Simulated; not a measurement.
mu-SMe-B2H5 (CH8B2S). Charge 0, multiplicity 1. Geometry B3LYP-D4/def2-SVP; atoms count from 1.

Cartesian coordinates in Å:
```
B -0.436 -1.316 -0.263
S 0.942 -0.254 0.559
C 0.017 1.066 1.427
B 0.546 0.058 -1.298
H -0.502 -0.756 -1.478
H -1.525 -1.088 0.196
H -0.062 -2.443 -0.453
H -0.216 0.710 2.440
H -0.907 1.298 0.885
H 0.659 1.954 1.481
H 1.413 -0.378 -2.008
H 0.073 1.149 -1.488
```

(1) Estimate the Mulliken populations from the PBE0/def2-TZVP orbitals of the program.

(2) And the Mayer bond orders between heavy atoms (over 0.3)?

Results:

(1) 
| atom | charge (e) |
| --- | --- |
| B1 | -0.23 |
| S2 | 0.08 |
| C3 | -0.36 |
| B4 | -0.23 |
| H5 | 0.18 |
| H6 | 0.02 |
| H7 | 0.02 |
| H8 | 0.16 |
| H9 | 0.17 |
| H10 | 0.16 |
| H11 | 0.02 |
| H12 | 0.02 |
Mulliken values depend strongly on the basis.

(2) B1–S2 0.85 (1.92 Å); B1–B4 0.37 (1.98 Å); S2–C3 0.97 (1.83 Å); S2–B4 0.85 (1.92 Å).
